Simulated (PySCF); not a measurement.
# Electron correlation in At⁺ (astatine, charge +1)

[Xe] 4f14 5d10 6s2 6p4, high-spin 3P determinant. All numbers are calculated (PySCF 2.14, the spin-free X2C one-electron Hamiltonian (Gaussian nucleus), in ANO-RCC-VTZP (8s7p5d3f2g, 93 functions)). Frozen: [Xe] 4f14 5d10; 6 electrons correlated.

```tsv
level	correlation energy (mhartree)
CCSD	-93.43
(T)	-2.44
CCSD(T)	-95.87
```

Diagnostics: T1 = 0.0058, D1 = 0.0160, largest double amplitude 0.050.

Spin-orbit coupling is strong in this species (close to jj coupling), so the high-spin LS determinant is a model state, not a physical level.

Cost of the coupled-cluster step: about 8 core-seconds, for 6 correlated electrons.

Spin-orbit coupling is strong in this species, so the high-spin LS determinant is a model state.
